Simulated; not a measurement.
C₁₂H₂₄O₁₈Sn₆⁻ (started as a model of: [RSn(O)(O2CR')]6, R = H, R' = Me). Charge -1, multiplicity 2. Geometry PBE-D4/def2-SVP, that of the neutral singlet; atoms count from 1.

```xyz
60

Sn    2.169   -1.310    0.161
O     1.736    0.209   -1.264
Sn    0.852    2.136   -1.087
O    -0.330    2.017    0.677
Sn   -0.222    0.784    2.407
O     0.808   -0.962    1.760
O     0.331   -2.016   -0.677
Sn    0.223   -0.783   -2.406
O    -0.807    0.963   -1.759
Sn   -2.168    1.310   -0.161
O    -1.735   -0.208    1.264
Sn   -0.851   -2.135    1.087
O     3.222   -2.333   -1.478
O     1.799   -2.077   -3.235
C     2.863   -2.509   -2.687
C     3.815   -3.286   -3.570
O     2.449   -3.309    1.038
O     0.325   -3.932    1.570
C     1.581   -4.125    1.489
C     2.098   -5.448    2.009
O     1.406    2.417   -3.199
O     0.860    0.417   -4.138
C     1.287    1.616   -4.181
C     1.661    2.155   -5.545
O    -0.325    3.933   -1.571
O    -2.449    3.309   -1.038
C    -1.582    4.125   -1.490
C    -2.099    5.447   -2.013
O    -1.798    2.077    3.236
O    -3.222    2.333    1.479
C    -2.863    2.509    2.688
C    -3.816    3.284    3.572
O    -0.860   -0.416    4.139
O    -1.406   -2.416    3.200
C    -1.287   -1.615    4.182
C    -1.661   -2.153    5.545
H     3.629   -0.710    0.842
H     4.397   -4.010   -2.972
H     3.264   -3.789   -4.385
H     4.527   -2.569   -4.030
H     2.263   -5.353    3.103
H     1.348   -6.244    1.850
H     3.062   -5.705    1.534
H     2.188    3.059   -0.524
H     1.980    1.335   -6.213
H     0.764    2.634   -5.988
H     2.447    2.926   -5.453
H    -2.271    5.347   -3.105
H    -3.059    5.707   -1.533
H    -1.347    6.242   -1.862
H     1.016    1.575    3.299
H    -4.398    4.008    2.974
H    -4.528    2.566    4.030
H    -3.265    3.786    4.387
H    -1.991   -1.334    6.209
H    -2.439   -2.933    5.453
H    -0.760   -2.620    5.995
H    -1.015   -1.574   -3.299
H    -3.628    0.710   -0.842
H    -2.188   -3.058    0.525
```

In the def2 sets Sn takes a core potential; there is no spin–orbit coupling. Single mean-field runs in def2-SVP are fitted with def2-universal-jkfit. The highest occupied level of the charge -1 doublet lies above zero (up to 0.89 eV). By energy differences its removal costs 0.28 eV (vertical, to the charge 0 singlet, at PBE0-D4/def2-SVP); self-interaction error and the lack of diffuse functions both raise the level.

(1) Estimate the Mulliken populations of the heavy atoms from the PBE0/def2-SVP orbitals of the program.

(2) Where does the spin sit?

(3) And the Mayer bond orders between bonded heavy atoms (over 0.3, the first 40 of 48)?

## Answers

(1) 
```tsv
atom	charge (e)	spin (α − β)
Sn1	1.16	0.08
O2	-0.75	0.01
Sn3	1.16	0.08
O4	-0.75	0.01
Sn5	1.16	0.08
O6	-0.75	0.01
O7	-0.75	0.01
Sn8	1.16	0.08
O9	-0.75	0.01
Sn10	1.16	0.08
O11	-0.75	0.01
Sn12	1.16	0.08
O13	-0.40	0.01
O14	-0.40	0.01
C15	0.28	0.00
C16	-0.08	0.00
O17	-0.40	0.01
O18	-0.41	0.01
C19	0.28	0.00
C20	-0.08	0.00
O21	-0.40	0.01
O22	-0.40	0.01
C23	0.28	0.00
C24	-0.08	0.00
O25	-0.40	0.01
O26	-0.40	0.01
C27	0.28	0.00
C28	-0.08	0.00
O29	-0.40	0.01
O30	-0.40	0.01
C31	0.28	0.00
C32	-0.08	0.00
O33	-0.40	0.01
O34	-0.40	0.01
C35	0.28	0.00
C36	-0.08	0.00
```
Mulliken values and Mayer orders depend strongly on the basis.

(2) Summed by element: Sn 0.47, O 0.12, C 0.00, H 0.41, of 1 unpaired in all. Largest on single atoms: Sn3 0.08, Sn12 0.08, Sn5 0.08.

(3) Sn1–O2 0.58 (2.13 Å); Sn1–O6 0.58 (2.13 Å); Sn1–O7 0.54 (2.14 Å); Sn1–O13 0.43 (2.20 Å); Sn1–O17 0.43 (2.20 Å); O2–Sn3 0.58 (2.13 Å); O2–Sn8 0.54 (2.14 Å); Sn3–O4 0.58 (2.13 Å); Sn3–O9 0.54 (2.14 Å); Sn3–O21 0.43 (2.20 Å); Sn3–O25 0.43 (2.20 Å); O4–Sn5 0.58 (2.13 Å); O4–Sn10 0.54 (2.14 Å); Sn5–O6 0.58 (2.13 Å); Sn5–O11 0.54 (2.14 Å); Sn5–O29 0.43 (2.20 Å); Sn5–O33 0.43 (2.20 Å); O6–Sn12 0.54 (2.14 Å); O7–Sn8 0.58 (2.13 Å); O7–Sn12 0.58 (2.13 Å); Sn8–O9 0.58 (2.13 Å); Sn8–O14 0.43 (2.20 Å); Sn8–O22 0.43 (2.20 Å); O9–Sn10 0.58 (2.13 Å); Sn10–O11 0.58 (2.13 Å); Sn10–O26 0.43 (2.20 Å); Sn10–O30 0.43 (2.20 Å); O11–Sn12 0.58 (2.13 Å); Sn12–O18 0.43 (2.20 Å); Sn12–O34 0.43 (2.20 Å); O13–C15 1.54 (1.27 Å); O14–C15 1.54 (1.27 Å); C15–C16 1.03 (1.51 Å); O17–C19 1.54 (1.27 Å); O18–C19 1.54 (1.27 Å); C19–C20 1.03 (1.51 Å); O21–C23 1.54 (1.27 Å); O22–C23 1.54 (1.27 Å); C23–C24 1.03 (1.51 Å); O25–C27 1.54 (1.27 Å).
